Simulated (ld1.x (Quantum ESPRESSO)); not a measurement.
# Scattering properties, TM potential for Pu

```
Element                 : Pu (Z = 94)
Generator               : ld1.x (Quantum ESPRESSO) 7.5
Type                    : norm-conserving Troullier–Martins (Kleinman–Bylander form)
Functional              : PBE
Relativity              : scalar-relativistic
Frozen core             : [Xe] 4f14 5d10 6s2
Valence charge          : 14
Reference configuration : 5f6 6p6 6d0 7s2 7p0
Partial waves           : 6p (bound): rc 2.55 bohr; 6d (bound, empty): rc 3.70 bohr; 5f (bound): rc 1.80 bohr; 7s (bound): rc 3.00 bohr
Local potential         : the s channel
Core correction         : a·sin(br)/r model core, default radius (core density twice the valence density)
```

The phase is arctan(r·u′/u) with u = r·R(r), unwrapped; energies in Ry, scanned from -4 to 5 Ry. A pole is an energy at which the radial function vanishes at the test radius. The pseudo phase is shifted by a multiple of π to meet the all-electron one at the reference energy, and phase errors are pseudo minus all-electron; the curves can meet again beyond the range given. Levels narrower than the energy grid can be missing from the lists of poles. Where the grid stepped over a known ghost or core level, its pole and its step of π were put in at the level’s energy.

```csv
channel,radius (bohr),reference energy (Ry),"poles, all-electron","poles, pseudo",unbroken range about the reference energy with phases within 0.05 rad,phase error 1 Ry above the reference energy (rad)
s,4.01,-0.28,"-3.60, 0.53, 4.48","0.49, 2.76",-3.6 to 1.1,-0.019
p,4.01,-1.64,"-1.62, 1.52","-1.62, 2.06",below -0.3,+0.015
d,4.01,-0.10,"0.25, 3.15","0.25, 3.65",below 1.0,+0.035
f,4.01,-0.14,"-0.12, 2.11","-0.12, 2.87",below 0.4,+0.449
```

Phases in the s channel:

```
E (Ry)  all-electron  pseudo
 -4.00         4.578   1.437
 -3.76         4.571   1.432
 -3.52         1.432   1.426
 -3.28         1.422   1.420
 -3.04         1.414   1.413
 -2.80         1.406   1.405
 -2.56         1.396   1.395
 -2.32         1.384   1.383
 -2.08         1.370   1.369
 -1.84         1.351   1.350
 -1.60         1.327   1.326
 -1.36         1.293   1.291
 -1.12         1.240   1.238
 -0.88         1.147   1.144
 -0.64         0.932   0.928
 -0.40         0.184   0.182
 -0.16        -0.998  -0.999
  0.08        -1.363  -1.368
  0.32        -1.501  -1.509
  0.56        -1.578  -1.592
  0.80        -1.634  -1.657
  1.04        -1.684  -1.728
  1.28        -1.739  -1.835
  1.52        -1.812  -2.099
  1.76        -1.931  -3.384
  2.00        -2.195  -4.352
  2.24        -2.995  -4.558
  2.48        -4.001  -4.647
  2.72        -4.348  -4.705
  2.96        -4.487  -4.753
  3.20        -4.561  -4.803
  3.44        -4.608  -4.872
  3.68        -4.641  -5.002
  3.92        -4.667  -5.443
  4.16        -4.688  -7.054
  4.40        -4.707  -7.550
  4.64        -4.724  -7.684
  4.88        -4.740  -7.747
```

The calculation behind this needed 2.9 s (wall time) on one thread (processor not recorded).
